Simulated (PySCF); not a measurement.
CS2, triplet, geometry from GFN2-xTB (a higher spin typed on purpose: for a closed-shell molecule this is an excited state); B3LYP/cc-pVDZ, IEF-PCM(water) (PySCF).

A correct input:

PySCF was given this input:
```python
from pyscf import gto, scf, dft, solvent

mol = gto.M(
    atom='''
S    -1.45823210    0.06470296    0.15607009
C    -0.02121593   -0.08924888   -0.59109538
S     1.46618807   -0.03123463    0.06559068
''',
    basis='cc-pvdz',
    spin=2,
    verbose=4,
)

mf = dft.UKS(mol)
mf.xc = 'b3lyp'
mf = mf.PCM()
mf.with_solvent.method = 'IEF-PCM'
mf.with_solvent.eps = 78.3553
mf.kernel()
```

It converges to -834.43383 Eh.

Edit:
```diff
 mf.with_solvent.method = 'IEF-PCM'
-mf.with_solvent.eps = 78.3553
+mf.with_solvent.eps = 'water'
 mf.kernel()
```

What happens when this is run?

Eps was given the solvent's name. The program stops before any SCF cycle: `TypeError: unsupported operand type(s) for -: 'str' and 'float'`.

Edit:
```diff
 mf.xc = 'b3lyp'
-mf = mf.PCM()
-mf.with_solvent.method = 'IEF-PCM'
-mf.with_solvent.eps = 78.3553
+mf.PCM()
 mf.kernel()
```

Predict the outcome of the edited job.

mf.PCM() returns a new object, which wasn't kept. The run ends without an error, but with the wrong result: -834.43298 Eh against -834.43383 Eh for the correct input (0.534 kcal/mol).
